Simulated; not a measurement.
The numbers below are computed, except where a source is named.
Ionisation of Db3+, [Rn] 5f14 6d2, to Db4+, [Rn] 5f14 6d1, under several functionals. Dirac Kohn-Sham, spin-unpolarised, spherical densities, point nucleus; open shells are shared between the two j in proportion to 2j + 1; a radial shooting solver on a logarithmic mesh with Libxc functionals.

| functional | E(Db3+) (hartree) | Exc (hartree) | IE (eV) | -e(HOMO) (eV) | <r> HOMO (bohr) | IE error (eV) |
|---|---|---|---|---|---|---|
| BLYP | -39792.8617 | -619.3945 | 32.604 | 26.656 | 2.127 | -0.396 |
| RPBE | -39792.3283 | -618.8788 | 32.439 | 26.489 | 2.120 | -0.561 |
| LDA (Slater exchange, VWN5 correlation) | -39771.8493 | -598.2122 | 32.979 | 27.021 | 2.107 | -0.021 |
| SOGGA | -39781.1780 | -607.6283 | 32.472 | 26.526 | 2.108 | -0.528 |
| PBE | -39791.2208 | -617.7576 | 32.572 | 26.628 | 2.115 | -0.428 |
| LDA (Slater exchange, Perdew-Zunger correlation) | -39771.8226 | -598.1857 | 32.975 | 27.018 | 2.107 | -0.025 |
| PW91 | -39794.0492 | -620.6128 | 32.663 | 26.711 | 2.115 | -0.337 |

NIST Atomic Spectra Database: 33 eV (theoretical). Closest: LDA (Slater exchange, VWN5 correlation). The Delta-SCF values span 0.54 eV, the total energies 22.23 hartree. The highest occupied level is 6d5/2. Spin polarisation and multiplet splitting are left out, so open shells lie too high by an amount that depends on their filling. Sharing an open shell by 2j + 1 raises it above the true ground level by a part of the spin-orbit splitting, which enters the differences from NIST.

Beside tabulated values, note that spin-unpolarised runs miss the spin-polarisation part of the exchange energy of open shells.

Run times: 14 timed runs behind this took 0.21 to 0.23 s of wall time each (median 0.22 s), on one thread (processor not recorded).
